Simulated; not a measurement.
Values are calculated unless marked as measured or tabulated.
Am I, 95 electrons, occupied as [Rn] 5f7 7s2.

Code: a radial shooting solver on a logarithmic mesh with Libxc functionals. Model: non-relativistic Kohn-Sham, PBEsol, spin-unpolarised, spherical densities, point nucleus; relativity is left out, which matters for an element this heavy.

Energy parts (Ry):
part                        energy
total                  -55389.3086
kinetic                 55377.4736
electron-nucleus      -131433.5430
Hartree                 21573.7529
exchange-correlation     -906.9921

Orbitals (lengths in bohr, moments of r in powers of bohr; r(90%) holds 90 % of the orbital's charge):
| orbital | occ. | eigenvalue (Ry) | r(90%) |
|---|---|---|---|
| 1s | 2 | -7890.317 | 0.0283 |
| 2s | 2 | -1377.223 | 0.102 |
| 2p | 6 | -1334.040 | 0.0904 |
| 3s | 2 | -350.4375 | 0.240 |
| 3p | 6 | -329.1450 | 0.233 |
| 3d | 10 | -289.3279 | 0.208 |
| 4s | 2 | -89.58112 | 0.498 |
| 4p | 6 | -79.64076 | 0.502 |
| 4d | 10 | -61.06667 | 0.507 |
| 4f | 14 | -35.23407 | 0.505 |
| 5s | 2 | -19.33800 | 1.01 |
| 5p | 6 | -15.41245 | 1.06 |
| 5d | 10 | -8.51386 | 1.20 |
| 6s | 2 | -2.63569 | 2.32 |
| 6p | 6 | -1.57587 | 2.68 |
| 5f | 7 | -0.68341 | 1.93 |
| 7s | 2 | -0.23894 | 6.96 |

The highest occupied level is 7s at -3.251 eV. Summed over all electrons, <r^2> = 110.2 bohr^2, which gives a Langevin (diamagnetic) susceptibility term of -87.3 x 10^-6 cm^3/mol. The density falls to 0.001 e/bohr^3 at r = 5.51 bohr. For comparison, the ionisation energy in NIST's Atomic Spectra Database is 5.974 eV (measured). In exact Kohn-Sham theory the highest level is minus the ionisation energy, but local and semilocal functionals leave it too shallow, through self-interaction and a potential that decays too fast; potentials with the right tail come closer. The electron density at the nucleus is 6.192e+05 e/bohr^3. Virial ratio -V/T = 2.00021.

Beside tabulated values, note that spin-unpolarised runs miss the spin-polarisation part of the exchange energy of open shells.

Run time: the run behind this needed 0.14 s of wall time on one thread (processor not recorded).
